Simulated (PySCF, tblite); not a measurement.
Isomers of C5H5F3Si. Calculated harmonic vibrations of the isolated species, GFN2-xTB (tblite), most abundant isotopes, no scaling. Errors from tens to a few hundred cm⁻¹ against measured bands are possible. Modes of hydrogen on silicon can be 10 to 20 % off. One conformer each.

Electronic energies: PBE0/pcSseg-1 single points on the GFN2-xTB geometries (PySCF, gas phase).

| SMILES | electronic energy, lowest = 0 (kcal/mol) |
| --- | --- |
| FC(F)(F)C1=C[SiH2]C=C1 | 87.1 |
| C#C/C=C(/C)[Si](F)(F)F | 4.2 |
| FC[Si@]1(F)C=CC(F)=C1 | 60.9 |
| C=CCC#C[Si](F)(F)F | 0.0 |
| C#C/C(=C/[SiH3])C(F)(F)F | 129.8 |

**Question.** How do GFN2-xTB zero-point energies change the relative energies?

**Answer.** 
| SMILES | ZPE (kcal/mol) | of it from modes above 1550 cm⁻¹ | electronic (kcal/mol) | with ZPE, lowest = 0 (kcal/mol) | lowest mode (cm⁻¹) | rings |
| --- | --- | --- | --- | --- | --- | --- |
| C=CCC#C[Si](F)(F)F | 54.9 | 27.5 | 0.0 | 0.0 | 13i | 0 |
| C#C/C=C(/C)[Si](F)(F)F | 54.3 | 27.7 | 4.2 | 3.6 | 13 | 0 |
| FC[Si@]1(F)C=CC(F)=C1 | 55.3 | 26.4 | 60.9 | 61.3 | 43 | 1 |
| FC(F)(F)C1=C[SiH2]C=C1 | 52.1 | 24.4 | 87.1 | 84.3 | 25 | 1 |
| C#C/C(=C/[SiH3])C(F)(F)F | 48.8 | 24.6 | 129.8 | 123.8 | 18i | 0 |

The zero-point energies span 6.5 kcal/mol, from `C#C/C(=C/[SiH3])C(F)(F)F` to `FC[Si@]1(F)C=CC(F)=C1`. Slightly imaginary modes are left out of the zero-point energy: `C=CCC#C[Si](F)(F)F` 12.8i cm⁻¹ and `C#C/C(=C/[SiH3])C(F)(F)F` 18.0i cm⁻¹. The order is unchanged.

**Question.** And how do the electronic energies of GFN2-xTB itself compare?

**Answer.** `C=CCC#C[Si](F)(F)F` 0.0; `C#C/C=C(/C)[Si](F)(F)F` 1.4; `FC[Si@]1(F)C=CC(F)=C1` 66.4; `FC(F)(F)C1=C[SiH2]C=C1` 86.7; `C#C/C(=C/[SiH3])C(F)(F)F` 112.2 kcal/mol, lowest = 0. Against the energies above, taken from the same isomer `C=CCC#C[Si](F)(F)F`, the largest difference is 17.6 kcal/mol.

Wall-clock times with 14 atoms in the input: PBE0/pcSseg-1 NMR shielding in PySCF (5 runs), 71 s to 1.8 min each. They ran on one thread of AMD EPYC or Intel Xeon at 2.5 GHz. The times give a sense of scale. The hosts were shared with other jobs.
